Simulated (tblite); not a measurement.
C7H15, charge +1, singlet, at a GFN2-xTB geometry (a state made from the parent by changing its charge); GFN1-xTB in tblite.

tblite was given this input:
```
$ tblite run mol.xyz --method gfn1 --charge 1 --spin 0 --spin-polarized --json tblite.json --no-restart

# file mol.xyz
22

C      3.27790449    -0.65878401    -0.14797488
C      2.41774014     0.44606311     0.19199550
C      1.25602984     0.34861045     1.00834560
C      0.27062355     0.08915205    -0.20998507
C     -1.16049125     0.16520136     0.33253252
C     -2.14559744    -0.15446643    -0.79515247
C     -3.57157510    -0.09230389    -0.25876775
H      2.94274901    -1.61649620     0.24357982
H      4.26082959    -0.42724700     0.28846558
H      3.48590244    -0.71398444    -1.21984346
H      2.64177690     1.40622676    -0.26336795
H      1.21970069    -0.50582601     1.67946187
H      0.95319400     1.26817544     1.50237319
H      0.38869201     0.83947392    -0.99259473
H      0.45664350    -0.89866102    -0.62901747
H     -1.36515437     1.16326665     0.72007792
H     -1.28828776    -0.55153607     1.14423538
H     -2.02750996     0.56441334    -1.60688440
H     -1.94758475    -1.15130467    -1.19123823
H     -3.80176570     0.89933724     0.12135135
H     -4.26703095    -0.32196232    -1.06197173
H     -3.71995989    -0.81471128     0.53941242
```

Output, abridged:

```
xTB calculator
 | screened Coulomb repulsion
 | Coulomb electrostatics
 |  * isotropic Klopman-Ohno-Mataga-Nishimoto electrostatics
 |  * onsite third-order electrostatics
 | DFT-D3(BJ) dispersion correction
 | Interactions (1)
 | [1] spin polarization

halogen bonding energy    0.0000000000000E+00 Eh
repulsion energy          3.4372822879944E-01 Eh
dispersion energy        -8.0998041891397E-03 Eh
interaction energy        0.0000000000000E+00 Eh
number of electrons       4.2000000000000E+01 e
integral cutoff           1.9731147476801E+01 bohr

------------------------------------------------------------
  cycle        total energy    energy error   density error
------------------------------------------------------------
      1     -22.35013245528  -2.2685761E+01   3.8882634E-01
      2     -22.38502583415  -3.4893379E-02   2.2876410E-01
      3     -22.37956897880   5.4568554E-03   4.2846409E-02
      4     -22.38763105478  -8.0620760E-03   3.7320521E-03
      5     -22.38783703733  -2.0598255E-04   3.0269854E-03
      6     -22.38790384194  -6.6804613E-05   8.7944623E-04
      7     -22.38791736454  -1.3522596E-05   8.4098541E-05
      8     -22.38791740206  -3.7522529E-08   1.3896567E-05
------------------------------------------------------------

electronic energy        -2.2723545826668E+01 Eh
total energy             -2.2387917402058E+01 Eh

Post processing:
 | Mayer-Wiberg bond orders

[Info] JSON dump of results written to 'tblite.json'
```
